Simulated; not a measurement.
The numbers below are computed, except where a source is named.
All-electron atom: Mg+ in [Ne] 3p1 (not the ground configuration). Level of theory: non-relativistic Kohn-Sham, PBE, spin-polarised, spherical densities, point nucleus; open shells are filled with parallel spins first (a radial shooting solver on a logarithmic mesh with Libxc functionals).

Radial electron density D(r) = 4 pi r^2 rho(r):

```
   r/bohr * D(r) (the largest magnitude, 13.3, reaches the edge; | marks zero)
 0.004173 |*
 0.005348 |*
 0.006908 | *
 0.008852 |   *
  0.01143 |     *
  0.01465 |        *
  0.01878 |            *
  0.02426 |                  *
  0.03108 |                         *
  0.04015 |                                  *
  0.05145 |                                           *
  0.06593 |                                                  *
  0.08517 |                                                      *
   0.1091 |                                                    *
    0.141 |                                            *
   0.1807 |                                   *
   0.2315 |                              *
   0.2991 |                                 *
   0.3832 |                                        *
    0.495 |                                             *
   0.6344 |                                        *
   0.8129 |                            *
     1.05 |              *
    1.346 |     *
    1.738 | *
    2.228 |*
    2.854 |*
    3.687 |*
    4.725 |*
    6.104 *
    7.822 *
    10.02 *
```

D(r) has 3 maxima, at r = 0.0872, 0.499, 2.81 bohr, and minima at 0.241, 2.28 bohr, inside which lie 2.22, 10.18 electrons.

Timing: the calculation behind this took 0.13 s on one thread (processor not recorded).
